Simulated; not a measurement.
Fr II, 86 electrons, occupied as [Rn]. All-electron calculation, Dirac Kohn-Sham, BLYP, spin-unpolarised, spherical densities, finite nucleus; Fermi nuclear charge, rms radius 5.6951 fm. Program: a radial shooting solver on a logarithmic mesh with Libxc functionals.

Unscreened Slater integrals over Kohn-Sham orbitals (cm^-1). Large and small components are both included. Empty in this configuration: 7s1/2.

\begin{tabular}{lr}
integral & value \\ \hline
F0(6p3/2,6p3/2) & 84826 \\
F2(6p3/2,6p3/2) & 45914 \\
F0(6p3/2,6p1/2) & 90016 \\
G2(6p3/2,6p1/2) & 46651 \\
F0(6p3/2,6s1/2) & 95024 \\
G1(6p3/2,6s1/2) & 55516 \\
F0(6p3/2,5d5/2) & 105020 \\
F2(6p3/2,5d5/2) & 32483 \\
G1(6p3/2,5d5/2) & 10097 \\
G3(6p3/2,5d5/2) & 9292.6 \\
F0(6p3/2,7s1/2) & 51225 \\
G1(6p3/2,7s1/2) & 6730.4 \\
F0(6p1/2,6p1/2) & 96666 \\
F0(6p1/2,6s1/2) & 103330 \\
G1(6p1/2,6s1/2) & 69676 \\
F0(6p1/2,5d5/2) & 117510 \\
G3(6p1/2,5d5/2) & 14723 \\
F0(6p1/2,7s1/2) & 52069 \\
G1(6p1/2,7s1/2) & 4115.1 \\
F0(6s1/2,6s1/2) & 111970 \\
F0(6s1/2,5d5/2) & 132210 \\
G2(6s1/2,5d5/2) & 25460 \\
F0(6s1/2,7s1/2) & 52882 \\
G0(6s1/2,7s1/2) & 2242.7 \\
F0(5d5/2,5d5/2) & 188220 \\
F2(5d5/2,5d5/2) & 99419 \\
F4(5d5/2,5d5/2) & 67194 \\
F0(5d5/2,7s1/2) & 54914 \\
G2(5d5/2,7s1/2) & 2035.0 \\
F0(7s1/2,7s1/2) & 42203 \\
\end{tabular}

The calculation behind this took 0.16 s of wall time on one thread (processor not recorded).
